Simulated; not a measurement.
Starting geometry of a relaxation: [disilazane]+, multiplicity 2.

```xyz
10

Si     1.4448    -0.2459     0.3949
N      0.0946    -0.1027    -0.5838
Si    -1.5077     0.3835    -0.1025
H      2.5829    -0.4416    -0.5972
H      1.6231     0.9461     1.1701
H      1.4741    -1.4747     1.2935
H      0.1080    -0.5969    -1.4759
H     -2.2058    -0.6486     0.6378
H     -2.2566     0.6200    -1.4044
H     -1.3574     1.5608     0.6676
```
Charge +1, spin multiplicity 2.

Problem. Does this structure survive relaxation with PBE0/def2-TZVP, unrestricted, and what comes out?

Solution. After 24 energy evaluations the energy has fallen by 15.5 kcal/mol and the intended bonds are there. The end point (C2): probably a shallow saddle point (44i cm⁻¹; another run reaches a lower structure with the same bonds). The lowest imaginary mode moves mainly H6, H9, H4, H8, H5.
Displaced along the imaginary mode, the structure relaxes by a further 0.05 kcal/mol and now the bonds are those of the previous point (now against before: another conformation or arrangement). The end point (C2): minimum.

Final geometry:
Bond lengths (Å): Si1–N2 1.815, Si1–H4 1.477, Si1–H5 1.473, Si1–H6 1.488, N2–Si3 1.815, N2–H7 1.023, Si3–H8 1.477, Si3–H9 1.488, Si3–H10 1.473; angles (°): N2–Si1–H4 105.1, N2–Si1–H5 105.3, N2–Si1–H6 100.5, H4–Si1–H5 116.6, H4–Si1–H6 113.1, H5–Si1–H6 114.1, Si1–N2–Si3 129.7, Si1–N2–H7 115.2, Si3–N2–H7 115.1, N2–Si3–H8 105.0, N2–Si3–H9 100.5, N2–Si3–H10 105.3, H8–Si3–H9 113.0, H8–Si3–H10 116.6, H9–Si3–H10 114.1.

No other multiplicity that converged ends lower. At the end point <S²> = 0.76. Bonds are judged by distance (1.2 times the sum of covalent radii, 1.32 for bridging hydrogen, 1.5 where pieces are held stiffly; atoms across a flat four-ring of two O, N, S or halogen bridges, and doubly bridged s-block atoms, are not joined).
